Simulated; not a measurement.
`BC(=O)CCl` and `BC(=O)CO` differ in one atom or group.

PBE0-D4/def2-TZVP geometries, multiplicity 1. Each molecule was computed in one conformer, which needn't be the lowest.

| property | `BC(=O)CCl` |
| --- | --- |
| size of the dipole moment (B3LYP/def2-TZVPP) / D | 2.65 |
| LUMO energy (B3LYP/def2-TZVPP) / eV | -1.31 |
| HOMO energy (ωB97M-V/def2-TZVPP) / eV | -9.63 |
| HOMO energy (PBE0/def2-TZVPP) / eV | -7.27 |
| HOMO–LUMO gap (B3LYP/def2-TZVPP) / eV | 5.75 |
| ideal-gas entropy at 298 K and 1 bar (rigid rotor, harmonic PBE0-D4/def2-TZVP) / J/(mol·K) | 321 |

(1) Give the same properties after the change, and the shifts. (An estimate is asked.)

Answers

(1) Computed: 
```json
{"property": "size of the dipole moment (B3LYP/def2-TZVPP) / D", "`BC(=O)CO`": "4.94", "shift": "2.29"}
{"property": "LUMO energy (B3LYP/def2-TZVPP) / eV", "`BC(=O)CO`": "-1.09", "shift": "0.22"}
{"property": "HOMO energy (ωB97M-V/def2-TZVPP) / eV", "`BC(=O)CO`": "-8.98", "shift": "0.65"}
{"property": "HOMO energy (PBE0/def2-TZVPP) / eV", "`BC(=O)CO`": "-6.62", "shift": "0.65"}
{"property": "HOMO–LUMO gap (B3LYP/def2-TZVPP) / eV", "`BC(=O)CO`": "5.34", "shift": "-0.41"}
{"property": "ideal-gas entropy at 298 K and 1 bar (rigid rotor, harmonic PBE0-D4/def2-TZVP) / J/(mol·K)", "`BC(=O)CO`": "302", "shift": "-19"}
```

With PBE0 the HOMO rises by 0.65 eV and the LUMO rises by 0.25 eV, so the gap narrows by about 0.40 eV. PBE moves the HOMO by 0.63 eV and ωB97M-V by 0.65 eV. The zero-point energy changes by 40.2 kJ/mol with +3 modes. Dipoles are sizes alone; their direction can turn.

B3LYP here is the variant with VWN-RPA as its local correlation; programs differ in this.

Positive LUMOs are unbound, so they and the gaps depend on the basis.

Wall-clock times of runs on species here (9 to 10 atoms): PBE0-D4/def2-TZVPP single point (2 runs), 3.2 to 3.9 s each; B97M-V/def2-TZVPP single point (2 runs), 12 to 15 s each; wB97M-V/def2-TZVPP single point (2 runs), 13 to 17 s each; PBE0-D4/def2-TZVP relaxation (2 runs), 34 to 45 s each; PBE0-D4/def2-TZVP vibrational analysis (2 runs), 2.4 to 3.2 min each. They ran on 2 threads of Arm Neoverse V1 or Arm Neoverse V2. The hosts were shared with other jobs. The program was a development build.
